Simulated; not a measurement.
Cost and result for the atomization energy of C2H5AlO (`[CH3][AlH][CH]=O`) (9 atoms, 8 bonds).

```xyz
9

C    -0.2004    1.1601   -0.9499
Al    0.7300   -0.3085   -0.0862
C    -0.2926   -1.3236    1.3481
O    -1.4494   -1.0184    1.5461
H     0.2962    2.1141   -0.7423
H    -1.2339    1.2335   -0.6042
H    -0.2063    1.0454   -2.0386
H     2.2181   -0.7493   -0.4404
H     0.1383   -2.1534    1.9673
```

Charge 0, multiplicity 1. The structure was optimised at the PBE0-D4/def2-TZVP level. It is one conformer, not always the lowest. Program: an electronic-structure code. All runs use 2 threads of an Arm Neoverse V1 on a shared host. Times are those of one run each, without the atoms' runs, and a repeat can differ threefold. Electronic energies, without spin–orbit coupling; frozen cores. CCSD(T)/CBS adds CCSD(T) − MP2 in def2-TZVPP to the MP2 limit, and its time is that of the two runs behind it. T1 = 0.014. B3LYP takes the VWN-RPA correlation (the form of Gaussian; ORCA's B3LYP/G).

CCSD(T)/CBS is a level of theory with its own doubt, some kJ/mol a heavy atom from the limit and from the frozen cores, so smaller differences don't rank the functionals.

```json
{"level": "LDA (SPW92)/def2-TZVPP", "functions": "205", "wall time": "1.4 s"}
{"level": "revPBE-D4/def2-TZVPP", "functions": "205", "wall time": "2.2 s"}
{"level": "CCSD(T)/def2-SVP", "functions": "85", "wall time": "2.8 s"}
{"level": "PBE-D4/def2-TZVPP (with forces)", "functions": "205", "wall time": "2.8 s"}
{"level": "PBE0-D4/def2-TZVPP", "functions": "205", "wall time": "2.9 s"}
{"level": "CAM-B3LYP-D4/def2-TZVPP", "functions": "205", "wall time": "3.3 s"}
{"level": "B3LYP-D4/def2-TZVPP (with forces)", "functions": "205", "wall time": "4.5 s"}
{"level": "B2PLYP/def2-TZVPP", "functions": "205", "wall time": "5.5 s"}
{"level": "PBE-QIDH/def2-TZVPP", "functions": "205", "wall time": "5.5 s"}
{"level": "ωB97M-V/def2-TZVPP (with forces)", "functions": "205", "wall time": "12 s"}
{"level": "MP2/def2-QZVPP", "functions": "391", "wall time": "20 s"}
{"level": "CCSD(T)/def2-TZVPP", "functions": "205", "wall time": "69 s"}
{"level": "CCSD(T)/CBS(def2)", "functions": "–", "wall time": "89 s"}
```

Q: What atomization energy does each give, and how far from CCSD(T)/CBS? (Estimate.)

A: Computed: 
```
                            level  atomization (kcal/mol)  difference from CCSD(T)/CBS  per bond
           LDA (SPW92)/def2-TZVPP                   882.7                        107.5      13.4
             revPBE-D4/def2-TZVPP                   771.5                         -3.7      -0.5
                 CCSD(T)/def2-SVP                   737.2                        -38.0      -4.7
  PBE-D4/def2-TZVPP (with forces)                   790.3                         15.1       1.9
               PBE0-D4/def2-TZVPP                   773.4                         -1.8      -0.2
          CAM-B3LYP-D4/def2-TZVPP                   777.7                          2.5       0.3
B3LYP-D4/def2-TZVPP (with forces)                   774.8                         -0.4      -0.1
                B2PLYP/def2-TZVPP                   767.6                         -7.6      -1.0
              PBE-QIDH/def2-TZVPP                   767.2                         -8.0      -1.0
 ωB97M-V/def2-TZVPP (with forces)                   777.5                          2.3       0.3
                   MP2/def2-QZVPP                   779.8                          4.6       0.6
               CCSD(T)/def2-TZVPP                   755.3                        -19.9      -2.5
                CCSD(T)/CBS(def2)                   775.2                          0.0       0.0
```

At CCSD(T), def2-SVP lies −38.0 kcal/mol from the extrapolated value and def2-TZVPP −19.9 kcal/mol: correlation converges slowly with the basis, and small sets miss more of it in the bonded molecule than in its fragments. From r2SCAN to r2SCAN0 (25 % exact exchange), in def2-TZVPP and without D4, the atomization energy moves by −15.0 kcal/mol: exact exchange takes away binding that semilocal exchange gives to molecules. The D4 term adds +5.1 kcal/mol with B3LYP and +2.7 kcal/mol with PBE0; it sums over pairs of atoms, weighted by their polarisabilities, and B3LYP, whose exchange is more repulsive, gets the larger term.
